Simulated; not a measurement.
Results of a calculation; reference values are marked as such.
Species: Fl I. Configuration: [Rn] 5f14 6d10 7s2 7p2 (a chosen configuration; the ground configuration is not known).

Code: a radial shooting solver on a logarithmic mesh with Libxc functionals. Model: scalar-relativistic Kohn-Sham, LDA (Slater exchange, VWN5 correlation), spin-polarised, spherical densities, point nucleus; open shells are filled with parallel spins first (spin-orbit coupling, left out, can overturn this in heavy ions).

Energy parts (eV):
part                       energy
total                 -1344557.16
kinetic                1854466.15
electron-nucleus      -3654259.82
Hartree                 473897.51
exchange-correlation    -18661.00

Orbitals (lengths in bohr, moments of r in powers of bohr; <r^-3> diverges for s and p1/2; r(90%) holds 90 % of the orbital's charge):
orbital,occ.,eigenvalue (eV),<r^2>,<r^-3>,r(90%),<r^4>
1s up,1,-203760.2,0.0001293,-,0.0180,5.364e-08
1s down,1,-203760.2,0.0001293,-,0.0180,5.364e-08
2s up,1,-41893.97,0.001879,-,0.0627,6.446e-06
2s down,1,-41893.96,0.001879,-,0.0627,6.446e-06
2p up,3,-30715.63,0.002036,127100,0.0669,8.429e-06
2p down,3,-30715.63,0.002036,127100,0.0669,8.429e-06
3s up,1,-11268.85,0.01234,-,0.153,0.0002323
3s down,1,-11268.85,0.01234,-,0.153,0.0002323
3p up,3,-8303.342,0.01527,33740,0.172,0.0003658
3p down,3,-8303.336,0.01527,33740,0.172,0.0003658
3d up,5,-6637.431,0.01311,2865,0.164,0.0002975
3d down,5,-6637.426,0.01311,2865,0.164,0.0002975
4s up,1,-3248.887,0.05518,-,0.316,0.004339
4s down,1,-3248.879,0.05518,-,0.316,0.004339
4p up,3,-2293.625,0.07170,9872,0.362,0.007414
4p down,3,-2293.617,0.07170,9872,0.362,0.007414
4d up,5,-1660.811,0.07742,792.2,0.382,0.009035
4d down,5,-1660.803,0.07742,792.2,0.382,0.009035
4f up,7,-1081.777,0.06962,186.0,0.373,0.008108
4f down,7,-1081.769,0.06962,186.0,0.373,0.008108
5s up,1,-861.0088,0.2111,-,0.611,0.06167
5s down,1,-860.9948,0.2111,-,0.611,0.06167
5p up,3,-541.6291,0.2899,2874,0.719,0.1179
5p down,3,-541.6143,0.2899,2874,0.719,0.1179
5d up,5,-309.4091,0.3705,204.7,0.823,0.2000
5d down,5,-309.3903,0.3705,204.7,0.823,0.2000
5f up,7,-98.2309,0.5247,35.86,1.01,0.4514
5f down,7,-98.2063,0.5246,35.87,1.01,0.4512
6s up,1,-165.2780,0.8557,-,1.23,1.020
6s down,1,-165.2419,0.8557,-,1.23,1.020
6p up,3,-77.5850,1.366,603.5,1.57,2.691
6p down,3,-77.5436,1.365,603.9,1.57,2.680
6d up,5,-17.2522,2.779,26.12,2.32,13.00
6d down,5,-17.0398,2.728,26.50,2.29,12.38
7s up,1,-16.2269,5.255,-,3.13,42.14
7s down,1,-15.6332,5.136,-,3.09,40.21
7p up,2,-3.7715,14.45,41.00,5.36,355.7
7p down,0,-2.8373,15.55,40.52,5.63,439.6

The highest occupied level is 7p up at -3.772 eV. Spin moment in Bohr magnetons: 2. Summed over all electrons, <r^2> = 92.50 bohr^2, which gives a Langevin (diamagnetic) susceptibility term of -73.3 x 10^-6 cm^3/mol.

Cost: the run behind this took 0.47 s of wall time on one thread (processor not recorded).
